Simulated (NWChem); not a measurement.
```tsv
	SMILES	formula	geometry optimised at
A	[CH3][Al]([F])[SeH]	CH4AlFSe	PBE0/def2-SVP
B	C#CB(C)O	C3H5BO	PBE0/def2-SVP
C	[InH3]	InH3	PBE-D3(BJ)/def2-SVP
D	[Cl][In]([Cl])[NH]C	CH4Cl2InN	PBE0/def2-SVP
```

Task: Rank by dipole moment, lowest first, as NWChem gives it at PBE0/def2-TZVP; def2 core potentials past Kr. Flexible species stand in one conformer each, which need not be the lowest.

Result: C (0.00 D), B (1.41 D), A (2.43 D), D (3.11 D)
